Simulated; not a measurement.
Reactions of `CS[SiH2][SiH2]N`.

Calculated with an electronic-structure code (gas phase, PBE0-D4/def2-TZVP geometries, no zero-point term in ΔE). CBS: MP2 limit from def2 TZ/QZ plus the TZ coupled-cluster correction, frozen cores. This one scheme is used for every species. DFT in def2-TZVPP. B3LYP here is the variant with VWN-RPA as its local correlation; programs differ in this. Elements past krypton have def2 core potentials. For Ge, Sn outer-core shells are correlated without core-valence functions, which leaves a few kJ/mol of doubt a bond. Scalar relativity is left out up to krypton. One conformer a species, not always the lowest.

```
                                                          reaction  PBE0-D4 (kcal/mol)  B3LYP-D4 (kcal/mol)
`CS[SiH2][SiH2]N` + `[OH][SnH3]` → `N[SiH2][O][SnH3]` + `CS[SiH3]`               -27.0                -30.5
     `CS[SiH2][SiH2]N` + `[SiH3]S` → `N[SiH2]S[SiH3]` + `CS[SiH3]`               -16.0                -16.6
           `CS[SiH2][SiH2]N` + GeH₄ → `N[SiH2][GeH3]` + `CS[SiH3]`                -1.4                 -2.0
                   `CS[SiH2][SiH2]N` + H₂ → `CS[SiH3]` + `N[SiH3]`                -1.8                 -3.6
   `CS[SiH2][SiH2]N` + `C[SiH2]O` → `C[SiH2]O[SiH2]N` + `CS[SiH3]`               -26.9                -31.0
                 `CS[SiH2][SiH2]N` + PH₃ → `N[SiH2]P` + `CS[SiH3]`                -3.0                 -3.2
     `CS[SiH2][SiH2]N` + `O[SiH3]` → `CS[SiH2]O[SiH3]` + `N[SiH3]`               -24.1                -28.3
```

(1) Give the CCSD(T)/CBS values in the same order. (Best estimate.)

Largest T1 diagnostic: 0.014, for `[OH][SnH3]`.

## Answers

(1) Computed: -31.7, -17.8, -2.7, -4.0, -31.2, -4.1, -28.4 kcal/mol.

Wall times of runs on species here (2 to 14 atoms): PBE0-D4/def2-TZVPP single point (16 runs), 0.05 to 4.9 s each on 2 to 4 threads, plus one NVIDIA H100 GPU for one of the runs; PBE0-D4/def2-TZVP vibrational analysis (11 runs), 0.15 s to 2.5 min each on 2 to 4 threads. They ran on various AMD EPYC and Arm Neoverse processors (where recorded). Some hosts and some GPUs were shared, so the times are rough. The program was a development build.
